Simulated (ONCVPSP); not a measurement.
Building the ONCV potential for radium (PBE, scalar-relativistic).

- Element: Ra (Z = 88)
- Generator: ONCVPSP 4.0.1
- Type: optimised norm-conserving Vanderbilt (ONCV)
- Functional: PBE
- Relativity: scalar-relativistic
- Frozen core: [Xe] 4f14 5d10 6s2
- Valence charge: 8
- Reference configuration: 6p6 7s1 7p1
- Partial waves: 7s: rc 4.00 bohr, ncon 4, nbas 7, qcut 1.4 1/bohr, 2 projectors, debl 3.4 Ha; 6p+7p: rc 3.10 bohr, ncon 5, nbas 10, qcut 5.4 1/bohr, 2 projectors; d scattering state at 0.05 Ha: rc 3.30 bohr, ncon 4, nbas 7, qcut 2.7 1/bohr, 1 projector
- Local potential: polynomial inside 1.95 bohr (lpopt 4, dvloc0 6 Ha)
- Core correction: none

All-electron outer shells of the reference configuration (PBE, scalar-relativistic, ld1.x):

| shell | level (eV) | outermost node (bohr) | outermost maximum (bohr) |
| --- | --- | --- | --- |
| 6s | -36.36 | 0.86 | 1.53 |
| 6p | -17.92 | 0.98 | 1.84 |
| 7s | -4.02 | 1.99 | 4.00 |
| 7p | -1.61 | 2.54 | 5.67 |

Calculated quality:

```json
{"Cutoffs needed": "8.3 Ha and 10 Ha (the cutoffs (Ha) at which the residual kinetic energy of the hardest occupied pseudo-wave falls to 1 and 0.1 mHa per electron)", "Ghost test": "no bound ghost flagged; GHOST(+) flagged for s at 88.9 eV", "Largest excitation error": "+18 meV (all-electron minus pseudo) for 6p6 7s0 7p0, out of 4 test configurations"}
```

Generation and tests took about 4.1 s on one core of a shared server CPU.
